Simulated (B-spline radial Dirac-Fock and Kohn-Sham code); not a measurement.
## Run log: Bk³⁺

ΔSCF core binding energies without Breit or QED terms, calculated with an atomic code on a B-spline grid.

Input (task.json):

```json
{"items": [{"Z": 97, "q": 3, "cfg": [[1, 0, 2], [2, 0, 2], [2, 1, 6], [3, 0, 2], [3, 1, 6], [3, 2, 10], [4, 0, 2], [4, 1, 6], [4, 2, 10], [4, 3, 14], [5, 0, 2], [5, 1, 6], [5, 2, 10], [5, 3, 8], [6, 0, 2], [6, 1, 6]], "A": 247, "rrms": 5.8153, "do": "settings", "holes": ["K", "L3", "M5"],
  "settings": [{"rel": "dirac", "method": "hf", "nuc": "fermi", "radius_factor": 1.0, "rmax": 45.0, "h": 0.3, "order": 8, "points": 10, "c_factor": 1.0, "maxit": 60, "damp": 0.5, "ndamp": 3, "tol": 1e-08}]}]}
```

Command: `python xray2_run.py task.json out`

Ground-state iterations:

```
iter   energy (Ha)        error
   1   -32157.91797258  4.54e+00
   2   -32173.76418784  7.48e-01
   3   -32181.44738482  2.23e-01
   4   -32182.08859765  8.58e-02
   5   -32182.15951623  2.40e-02
   6   -32182.16941478  8.79e-03
   7   -32182.17068455  2.06e-03
   8   -32182.17079489  7.07e-04
   9   -32182.17080281  4.33e-05
  10   -32182.17080285  7.00e-06
  11   -32182.17080285  1.95e-07
```

The ground state converged in 11 iterations, with total energy -32182.17080 Ha, virial ratio 1.79363 and highest orbital energy -38.15 eV. ΔSCF binding energies: K (1s) 132473.4 eV, L3 (2p3/2) 19540.1 eV, M5 (3d5/2) 4172.5 eV.
